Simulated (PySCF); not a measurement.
Field gradients from PBE0/pcSseg-1 densities (PySCF, non-relativistic) at GFN2-xTB geometries, isolated species, one conformer each; χzz is the principal value of largest magnitude, with Q(14N) = 0.02044 b, Q(35Cl) = −0.0817 b, Q(17O) = −0.0256 b. GFN2-xTB bond lengths can be off by several hundredths of an ångström, more for odd bonds, and the gradients follow them. These gradients aren't converged with respect to the basis.

Problem. Rank these 14N sites by the size of the quadrupole coupling, smallest first.
A. The nitrogen bonded to 2 S of `O=S(=O)([N-]S(=O)(=O)C(F)F)C(F)F`
B. N5 (pyrrole-type nitrogen) in `[CH3:1][CH2:2][CH2:3][CH2:4][n:5]1[n:6][n:7][cH:8][c:9]1[CH3:10]`
C. N6 (pyrrole-type nitrogen) in `[CH3:1][CH2:2][C:3]([CH3:4])([CH3:5])[n:6]1[cH:7][n:8][n:9][cH:10]1`
D. N10 (pyridine-type nitrogen) in `[CH3:1][c:2]1[cH:3][n:4]([C:5]([CH3:6])([CH3:7])[CH3:8])[n:9][n:10]1`
E. N5 (pyridine-type nitrogen) in `[CH3:1][CH2:2][c:3]1[n:4][n:5][n:6]([CH2:7][CH3:8])[c:9]1[CH3:10]`
F. N5 (pyrrole-type nitrogen) in `[CH3:1][CH2:2][CH2:3][CH2:4][n:5]1[cH:6][c:7]([CH3:8])[n:9][n:10]1`

Solution. C (2.615 MHz), F (2.772 MHz), B (2.898 MHz), A (4.293 MHz), E (4.808 MHz), D (5.176 MHz).

Problem. These 35Cl couplings (χzz in MHz, η) are listed in rising order: (-75.56, 0.09); (-69.21, 0.07); (-60.38, 0.30). Assign them to: the aryl chlorine of `Fc1ccc(Cl)cp1`; the chlorine bonded to C of `CCC[C@H](C)C(=O)Cl`; the chlorine bonded to S of `O=S(=O)(Cl)CC([SiH3])[SiH3]`.

Solution. -75.56 MHz, η 0.09: the aryl chlorine of `Fc1ccc(Cl)cp1`; -69.21 MHz, η 0.07: the chlorine bonded to S of `O=S(=O)(Cl)CC([SiH3])[SiH3]`; -60.38 MHz, η 0.30: the chlorine bonded to C of `CCC[C@H](C)C(=O)Cl`.

Problem. Rank these 17O sites by the size of the quadrupole coupling, smallest first.
A. The carbonyl oxygen of `CC[C@H](C)CC(=O)Cl`
B. The sulfonyl oxygen of `O=S(=O)(Cl)CC([SiH3])[SiH3]`
C. The sulfonyl oxygen of `O=S(=O)([N-]S(=O)(=O)C(F)F)C(F)F`
D. The cyclic ether oxygen of `ClC1=CCCCO1`

Solution. B (7.703 MHz), C (8.162 MHz), A (9.574 MHz), D (11.32 MHz).

All sites together:

```
nucleus                                                                                                  site  Vzz (au)     η  χzz (MHz)
    14N  N10 (pyridine-type nitrogen) in [CH3:1][c:2]1[cH:3][n:4]([C:5]([CH3:6])([CH3:7])[CH3:8])[n:9][n:10]1    -1.078  0.09     -5.176
    14N     N6 (pyrrole-type nitrogen) in [CH3:1][CH2:2][C:3]([CH3:4])([CH3:5])[n:6]1[cH:7][n:8][n:9][cH:10]1    -0.544  0.17     -2.615
    14N      N5 (pyridine-type nitrogen) in [CH3:1][CH2:2][c:3]1[n:4][n:5][n:6]([CH2:7][CH3:8])[c:9]1[CH3:10]    -1.001  0.71     -4.808
    14N      N5 (pyrrole-type nitrogen) in [CH3:1][CH2:2][CH2:3][CH2:4][n:5]1[cH:6][c:7]([CH3:8])[n:9][n:10]1    -0.577  0.38     -2.772
    14N        N5 (pyrrole-type nitrogen) in [CH3:1][CH2:2][CH2:3][CH2:4][n:5]1[n:6][n:7][cH:8][c:9]1[CH3:10]    -0.603  0.32     -2.898
    14N                                        the nitrogen bonded to 2 S of O=S(=O)([N-]S(=O)(=O)C(F)F)C(F)F     0.894  0.58      4.293
   35Cl                                                                    the aryl chlorine of Fc1ccc(Cl)cp1     3.936  0.09     -75.56
   35Cl                                                        the chlorine bonded to C of CCC[C@H](C)C(=O)Cl     3.145  0.30     -60.38
   35Cl                                               the chlorine bonded to S of O=S(=O)(Cl)CC([SiH3])[SiH3]     3.605  0.07     -69.21
    17O                                               the sulfonyl oxygen of O=S(=O)([N-]S(=O)(=O)C(F)F)C(F)F     1.357  0.13     -8.162
    17O                                                             the carbonyl oxygen of CC[C@H](C)CC(=O)Cl    -1.592  0.49      9.574
    17O                                                                the cyclic ether oxygen of ClC1=CCCCO1     1.883  0.78     -11.32
    17O                                                    the sulfonyl oxygen of O=S(=O)(Cl)CC([SiH3])[SiH3]     1.281  0.32     -7.703
```

Run times: 11 timed runs behind this (PBE0/pcSseg-1 NMR shielding; inputs of 11 to 23 atoms) took 22 s to 2.7 min of wall time each (median 60 s), on one thread of various Arm Neoverse and Intel Xeon processors (where recorded). Some hosts were shared with other jobs.
